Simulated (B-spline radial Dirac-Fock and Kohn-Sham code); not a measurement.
# What relativity does to the binding energies of Pu³⁺

System: plutonium as Pu³⁺ in the configuration [Rn] 5f5.

Both columns are ΔSCF binding energies of the configuration average from a radial atomic solver: non-relativistic Hartree-Fock with a point nucleus, and Dirac-Fock with a finite nucleus and the Coulomb interaction alone, averaged over the two j levels with weights 2j+1.

```tsv
shell	Hartree-Fock (eV)	Dirac-Fock (eV)	shift (eV)	shift (%)
1s	105686.2	122608.2	+16922.02	+16.01
2s	18569.9	23257.7	+4687.83	+25.24
2p	17953.8	19571.5	+1617.70	+9.01
3s	4788.2	5998.0	+1209.80	+25.27
3p	4486.3	4950.9	+464.61	+10.36
3d	3928.3	3897.5	-30.77	-0.78
4s	1274.8	1605.7	+330.90	+25.96
4p	1133.3	1254.5	+121.18	+10.69
4d	871.0	858.6	-12.46	-1.43
4f	505.6	464.1	-41.54	-8.22
5s	311.2	391.6	+80.43	+25.85
5p	253.5	278.3	+24.84	+9.80
5d	151.1	144.4	-6.69	-4.43
5f	40.07	32.36	-7.71	-19.24
6s	68.81	84.24	+15.43	+22.42
6p	50.11	53.58	+3.47	+6.91
```

Relativity binds 1s, 2s, 2p, 3s, 3p, 4s, 4p, 5s, 5p, 6s, 6p more strongly, among those listed most of all 4s in relative terms, and 3d, 4d, 4f, 5d, 5f more weakly, because the contracted s and p shells screen the nucleus better.

Values without a named source are computed, but for edge energies of neutral atoms, which are taken from tables.
